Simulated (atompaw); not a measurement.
**Pseudopotential generation for neon (Ne): PAW (atompaw), PBE, scalar-relativistic.**

Input for atompaw 4.2.0.5:

```
Ne 10
GGA-PBE scalarrelativistic loggrid 1500 logderivrange -5 5 251
2 2 0 0 0 0
0 0 0
c
v
v
1
0.90 0.65 0.60 0.65
y
-1.85
n
y
1
n
custom polynom2 7 10 vanderbiltortho sinc
2 0.5 troulliermartins
0.90
0.55
0.90
0.90
PWSCFOUT
UPFDX 0.0125d0 UPFXMIN -7.d0 UPFZMESH 10.d0
END
```

Command:

```bash
atompaw < Ne.input > Ne.log
```

Resulting log (summary file):

```
[... start of the log left out ...]
   2  1      6.0000000E+00 -9.8003480E-01

 Total energy
   Total                    :     -258.02692626878331
   Valence                  :      -82.02535433009351

 PAW parameters:
       lmax =            1
         rc =   0.90178214684101432
        irc =          918
   rc_shape =   0.65224354687533104
    rc_vloc =   0.60381570332164314
    rc_core =   0.65224354687533104
   Vloc: Norm-conserving Troullier-Martins with l= 2;e=   5.0000E-01
   Projector type: improved polynomial pseudization + Vanderbilt ortho.
   Sinc^2 compensation charge shape zeroed at   6.5224E-01

 Number of basis functions     4
 No.   n  nodes  l      Energy         Cp coeff         Occ
  1    2    1    0   -0.2675726E+01  0.1875616E-01  0.2000000E+01
  2  999    2    0   -0.1850000E+01 -0.1334679E+00  0.0000000E+00
  3    2    0    1   -0.9800348E+00 -0.1961119E+03  0.6000000E+01
  4  999    1    1    0.1000000E+01 -0.6160494E+02  0.0000000E+00

 Eigenvalues of overlap operator (in the basis of projectors):
    1       -5.15876085E-01
    2       -1.14440173E-01
    3        9.06186234E+01
    4        4.53562994E+08

The overlap operator has at least one negative eigenvalue!
It might be not positive definite...
Program is stopping.
This probably means that your projectors are too similar
or that your PAW basis is incomplete.
Advice: try to change your input parameters (f.i. : reference energies).
```

The run stopped because the overlap operator built from these waves and projectors is not positive definite.

The run took about 3 s on one core of a shared server CPU.
